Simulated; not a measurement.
Values are calculated unless marked as measured or tabulated.
Q: All-electron atom: No67+ in [Ar] 3d10 4s2 4p5. Code: a radial shooting solver on a logarithmic mesh with Libxc functionals. Model: Dirac Kohn-Sham, relativistic LDA (MacDonald-Vosko exchange, VWN5 correlation), spin-unpolarised, spherical densities, finite nucleus; open shells fill j = l - 1/2 first; Fermi nuclear charge, rms radius 5.9 fm (estimated from 0.836 A^(1/3) + 0.57 fm). Some entries of the table are withheld. Estimate them.

| orbital | occ. | eigenvalue (hartree) | <r^2> (bohr^2) |
|---|---|---|---|
| 1s1/2 | 2 | -5604.636 | 0.0001951 |
| 2s1/2 | 2 | -1217.247 | (1) |
| 2p1/2 | 2 | -1185.383 | 0.001883 |
| 2p3/2 | 4 | -950.6970 | 0.003025 |
| 3s1/2 | 2 | -426.3834 | 0.01779 |
| 3p1/2 | 2 | -412.0589 | (2) |
| 3p3/2 | 4 | -354.3985 | (3) |
| 3d3/2 | 4 | -332.9222 | 0.01555 |
| 3d5/2 | 6 | -321.7570 | 0.01695 |
| 4s1/2 | 2 | -206.3990 | 0.06933 |
| 4p1/2 | 2 | -199.9426 | (4) |
| 4p3/2 | 3 | -179.8763 | (5) |

A: 
(1) 2s1/2 <r^2> (bohr^2): 0.002811
(2) 3p1/2 <r^2> (bohr^2): 0.01571
(3) 3p3/2 <r^2> (bohr^2): 0.02120
(4) 4p1/2 <r^2> (bohr^2): 0.06668
(5) 4p3/2 <r^2> (bohr^2): 0.08259

The calculation behind this took 0.07 s on one thread (processor not recorded).
